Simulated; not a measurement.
C₇H₁₈OSn (`C[CH2][Sn]([CH2]C)([CH2]C)[O]C`). Total charge 0; spin multiplicity 1. Sn takes the def2 core potential. The structure was optimised at the PBE0-D4/def2-TZVP level. It is one conformer, not always the lowest.

```xyz
27

C     1.925   -0.370   -2.421
C     1.445   -1.138   -1.197
Sn    0.025   -0.017   -0.028
C     0.711    1.900    0.645
C    -0.398    2.704    1.310
C    -0.907   -1.168    1.536
C     0.025   -1.438    2.710
O    -1.406    0.517   -1.302
C    -2.126   -0.466   -1.986
H     2.455    0.544   -2.141
H     1.090   -0.073   -3.060
H     2.610   -0.969   -3.029
H     2.281   -1.411   -0.547
H     0.958   -2.074   -1.486
H     1.101    2.422   -0.232
H     1.555    1.748    1.324
H    -1.244    2.846    0.634
H    -0.047    3.695    1.615
H    -0.778    2.206    2.207
H    -1.792   -0.611    1.856
H    -1.265   -2.103    1.098
H    -0.473   -2.013    3.497
H     0.908   -2.008    2.407
H     0.381   -0.510    3.167
H    -2.697   -1.124   -1.313
H    -2.847    0.020   -2.654
H    -1.487   -1.109   -2.611
```

Task: What is the dipole moment at B3LYP/def2-TZVPP? (Best estimate.)

Result: The calculation gave: 1.99 D, with components (1.21, -1.16, 1.07) D in this frame, pointing from negative to positive charge.

Task: And with PBE, r2SCAN, ωB97M-V? (Estimate.)

Result: The calculation gave: PBE 1.90 D, r2SCAN 1.96 D, ωB97M-V 2.01 D.

Task: Give the Mulliken charges with B3LYP, ωB97M-V, r2SCAN in def2-TZVPP. (Estimate.)

Result: the program gave:
```json
{"atom": "C1", "B3LYP": "-0.26", "ωB97M-V": "-0.31", "r2SCAN": "-0.14"}
{"atom": "C2", "B3LYP": "-0.42", "ωB97M-V": "-0.47", "r2SCAN": "-0.32"}
{"atom": "Sn3", "B3LYP": "1.15", "ωB97M-V": "1.00", "r2SCAN": "1.00"}
{"atom": "C4", "B3LYP": "-0.41", "ωB97M-V": "-0.46", "r2SCAN": "-0.32"}
{"atom": "C5", "B3LYP": "-0.27", "ωB97M-V": "-0.32", "r2SCAN": "-0.15"}
{"atom": "C6", "B3LYP": "-0.41", "ωB97M-V": "-0.46", "r2SCAN": "-0.32"}
{"atom": "C7", "B3LYP": "-0.27", "ωB97M-V": "-0.32", "r2SCAN": "-0.15"}
{"atom": "O8", "B3LYP": "-0.58", "ωB97M-V": "-0.54", "r2SCAN": "-0.57"}
{"atom": "C9", "B3LYP": "-0.11", "ωB97M-V": "-0.17", "r2SCAN": "0.03"}
{"atom": "H10", "B3LYP": "0.08", "ωB97M-V": "0.10", "r2SCAN": "0.04"}
{"atom": "H11", "B3LYP": "0.10", "ωB97M-V": "0.12", "r2SCAN": "0.06"}
{"atom": "H12", "B3LYP": "0.08", "ωB97M-V": "0.11", "r2SCAN": "0.04"}
{"atom": "H13", "B3LYP": "0.10", "ωB97M-V": "0.13", "r2SCAN": "0.07"}
{"atom": "H14", "B3LYP": "0.09", "ωB97M-V": "0.13", "r2SCAN": "0.07"}
{"atom": "H15", "B3LYP": "0.10", "ωB97M-V": "0.13", "r2SCAN": "0.07"}
{"atom": "H16", "B3LYP": "0.09", "ωB97M-V": "0.13", "r2SCAN": "0.06"}
{"atom": "H17", "B3LYP": "0.11", "ωB97M-V": "0.13", "r2SCAN": "0.07"}
{"atom": "H18", "B3LYP": "0.08", "ωB97M-V": "0.11", "r2SCAN": "0.04"}
{"atom": "H19", "B3LYP": "0.08", "ωB97M-V": "0.10", "r2SCAN": "0.04"}
{"atom": "H20", "B3LYP": "0.10", "ωB97M-V": "0.14", "r2SCAN": "0.07"}
{"atom": "H21", "B3LYP": "0.09", "ωB97M-V": "0.13", "r2SCAN": "0.06"}
{"atom": "H22", "B3LYP": "0.09", "ωB97M-V": "0.11", "r2SCAN": "0.05"}
{"atom": "H23", "B3LYP": "0.08", "ωB97M-V": "0.11", "r2SCAN": "0.04"}
{"atom": "H24", "B3LYP": "0.08", "ωB97M-V": "0.11", "r2SCAN": "0.05"}
{"atom": "H25", "B3LYP": "0.07", "ωB97M-V": "0.09", "r2SCAN": "0.03"}
{"atom": "H26", "B3LYP": "0.09", "ωB97M-V": "0.11", "r2SCAN": "0.05"}
{"atom": "H27", "B3LYP": "0.07", "ωB97M-V": "0.09", "r2SCAN": "0.03"}
```

B3LYP here is the variant with VWN-RPA as its local correlation; programs differ in this.

Wall times of runs on this molecule (27 atoms): PBE0-D4/def2-TZVPP single point, 2.1 s; B97M-V/def2-TZVPP single point, 3 s; wB97M-V/def2-TZVPP single point, 4.5 s; PBE0-D4/def2-TZVP relaxation, 21 s. They ran on one NVIDIA H100 GPU, with 6 threads (processor not recorded). Some GPUs were shared, so the times are rough. The program was a development build.
